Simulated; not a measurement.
`CC[SiH2]F` + `N=CF` → `F/C=N/[SiH2]F` + `CC`  (ligand exchange at the Si–C bond)

Calculated with an electronic-structure code (gas phase, PBE0-D4/def2-TZVP geometries, no zero-point term in ΔE). CBS: MP2 limit from def2 TZ/QZ plus the TZ coupled-cluster correction, frozen cores. This one scheme is used for every species. DFT in def2-TZVPP. Each species was taken in one conformer, which may not be the lowest.

Is it downhill or uphill in electronic energy at CCSD(T)/CBS, and by how much? (An estimate is asked.)

The program gave: Downhill: ΔE = -67.7 kJ/mol.

What do these levels give: r2SCANh-D4, BHLYP-D4, CAM-B3LYP-D4, r2SCAN0, HF/def2-TZVPP, HF/def2-QZVPP? (Estimate.)

The program gave: r2SCANh-D4 -71.2, BHLYP-D4 -75.3, CAM-B3LYP-D4 -73.6, r2SCAN0 -71.6, HF/def2-TZVPP -80.6, HF/def2-QZVPP -81.0 kJ/mol.

Largest T1 diagnostic among the species: 0.013.

At CCSD(T), def2-SVP lies +3.2 kJ/mol from the extrapolated value and def2-TZVPP +0.1 kJ/mol. In def2-TZVPP, CCSD(T) changes the Hartree–Fock value by +13.1 kJ/mol (the triples alone add +0.7 kJ/mol) and MP2 changes it by +8.7 kJ/mol.

Wall-clock times of runs on species here: CCSD(T)/def2-QZVPP single point (3 runs), 43 s to 5.7 min each. They ran on 2 threads of AMD EPYC 7R13 or Arm Neoverse V2 (where recorded), plus one NVIDIA H100 GPU for one of the runs. Some shared hosts and GPUs; development build.
